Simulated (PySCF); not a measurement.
H2Al2F4, singlet, at a GFN2-xTB geometry (such geometries of metal compounds can be far from the true shape). Base run: PBE/STO-3G (PySCF).

The PySCF input:
```python
from pyscf import gto, scf, dft

mol = gto.M(
    atom='''
Al    1.26899936    0.00390037    0.00215817
Al   -1.26899936   -0.00390037   -0.00215817
H    -0.00373604    1.21325691    0.00411433
F     2.02790463    0.00134015    1.44625611
F     2.03278201    0.01114068   -1.43935016
H     0.00373604   -1.21325691   -0.00411433
F    -2.03278201   -0.01114068    1.43935016
F    -2.02790463   -0.00134015   -1.44625611
''',
    basis='sto-3g',
    verbose=4,
)

mf = dft.RKS(mol)
mf.xc = 'pbe'
mf.kernel()
```

Each row names what was changed in the base input (with any setting that the change needs).

```
change                                ΔE vs base (µEh)  grid points  electrons on the grid
------------------------------------  ----------------  -----------  ---------------------
base                                               0.0       115024               64.00010
grids.radi_method = delley                        -6.3       120472               64.00011
grids.atom_grid = (99, 590)                        110       253584               64.00000
grids.prune = off                                 -0.1       190240               64.00010
grids.level = 1                                   67.1        38848               64.00052
grids.atom_grid = (50, 194)                      -28.1        52472               64.00053
grids.level = 4                                    110       204144               64.00000
small_rho_cutoff = 0                               0.0       115024               64.00010
grids.radi_method = gauss_chebyshev               -7.0       111976               64.00011
grids.level = 2                                    5.4        80944               63.99999
grids.prune = dft.gen_grid.sg1_prune               329        46864               64.00033
```
